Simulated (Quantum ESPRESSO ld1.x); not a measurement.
ld1.x (Quantum ESPRESSO 7.5) input

```
 &input
    atom='Ac',
    iswitch=1,
    rel=1,
    lsd=1,
    dft='PZ',
    config='[Hg] 6p5 7s0 5f0 6d0 7p0',
    verbosity='high',
    prefix='ld1',
    max_out_wfc=37,
    file_charge='ld1.rho',
 /
```

Command: `OMP_NUM_THREADS=1 ld1.x < ld1.in > ld1.out`

It prints (banner and zero overlaps left out):

```
     Program LD1 v.7.5 starts

     --------------------------- All-electron run ----------------------------

     scalar relativistic calculation

     atomic number is 89.00
     dft =PZ   lsd =1 sic =0 latt =0  beta=0.20 tr2=1.0E-14
     Exchange-correlation= PZ
                           (   1   1   0   0   0   0   0)
     mesh =2137 r(mesh) =  99.42103 a.u. xmin = -8.00 dx = 0.00800
     1 Ry =  13.60569312 eV, c = 137.03599908

     n l     nl                  e(Ry)          e(Ha)          e(eV)
     1 0     1S 1( 1.00)   -7870.228318426   -3935.114159213-107079.9113084
     2 0     2S 1( 1.00)   -1455.135964623    -727.567982312 -19798.1333869
     2 1     2P 1( 3.00)   -1222.272221949    -611.136110974 -16629.8607646
     3 0     3S 1( 1.00)    -364.804645237    -182.402322619  -4963.4200529
     3 1     3P 1( 3.00)    -299.631748153    -149.815874077  -4076.6976153
     4 0     4S 1( 1.00)     -92.544027493     -46.272013747  -1259.1256384
     4 1     4P 1( 3.00)     -71.232992498     -35.616496249   -969.1742362
     3 2     3D 1( 5.00)    -240.255112706    -120.127556353  -3268.8373347
     5 0     5S 1( 1.00)     -21.920019163     -10.960009581   -298.2370540
     5 1     5P 1( 3.00)     -15.463316244      -7.731658122   -210.3891355
     4 2     4D 1( 5.00)     -48.845435970     -24.422717985   -664.5760123
     6 0     6S 1( 1.00)      -5.502029403      -2.751014702    -74.8589236
     5 2     5D 1( 5.00)      -8.474974106      -4.237487053   -115.3078969
     4 3     4F 1( 7.00)     -24.742149923     -12.371074962   -336.6340991
     6 1     6P 1( 3.00)      -3.900239365      -1.950119682    -53.0654599
     7 0     7S 1( 0.00)      -2.099404502      -1.049702251    -28.5638534
     5 3     5F 1( 0.00)      -2.444860997      -1.222430499    -33.2640285
     6 2     6D 1( 0.00)      -2.267088505      -1.133544253    -30.8453105
     7 1     7P 1( 0.00)      -1.614725918      -0.807362959    -21.9694653
     1 0     1S 2( 1.00)   -7870.225255161   -3935.112627580-107079.8696306
     2 0     2S 2( 1.00)   -1455.134295236    -727.567147618 -19798.1106737
     2 1     2P 2( 3.00)   -1222.269899916    -611.134949958 -16629.8291717
     3 0     3S 2( 1.00)    -364.802695460    -182.401347730  -4963.3935249
     3 1     3P 2( 3.00)    -299.629630537    -149.814815269  -4076.6688036
     4 0     4S 2( 1.00)     -92.541051094     -46.270525547  -1259.0851425
     4 1     4P 2( 3.00)     -71.229799406     -35.614899703   -969.1307919
     3 2     3D 2( 5.00)    -240.253122468    -120.126561234  -3268.8102561
     5 0     5S 2( 1.00)     -21.912493734     -10.956246867   -298.1346653
     5 1     5P 2( 3.00)     -15.454929260      -7.727464630   -210.2750248
     4 2     4D 2( 5.00)     -48.841982432     -24.420991216   -664.5290245
     6 0     6S 2( 1.00)      -5.458219196      -2.729109598    -74.2628554
     5 2     5D 2( 5.00)      -8.461495283      -4.230747642   -115.1245082
     4 3     4F 2( 7.00)     -24.738549955     -12.369274978   -336.5851190
     6 1     6P 2( 2.00)      -3.853029023      -1.926514511    -52.4231305
     7 0     7S 2( 0.00)      -2.081255581      -1.040627790    -28.3169247
     5 3     5F 2( 0.00)      -2.410338943      -1.205169472    -32.7943320
     6 2     6D 2( 0.00)      -2.231034436      -1.115517218    -30.3547699
     7 1     7P 2( 0.00)      -1.603042449      -0.801521225    -21.8105036

     final scf error:  3.8E-15 reached in  26 iterations

     Etot =  -51375.612895 Ry,  -25687.806447 Ha, -699000.823053 eV
     Total magnetization:    1.00 Bohr mag.

     Ekin =   59680.434482 Ry,   29840.217241 Ha,  811993.677014 eV
     Encl = -129239.575299 Ry,  -64619.787649 Ha,-1758394.000864 eV
     Eh   =   19045.026759 Ry,    9522.513379 Ha,  259120.789600 eV
     Exc  =    -861.498837 Ry,    -430.749419 Ha,  -11721.288803 eV
```

Run on one thread of a shared host, so times are rough (Intel(R) Xeon(R) Processor @ 2.60GHz): 0.79 s of CPU time, 1.6 s wall, 26 iterations on 2137 mesh points.
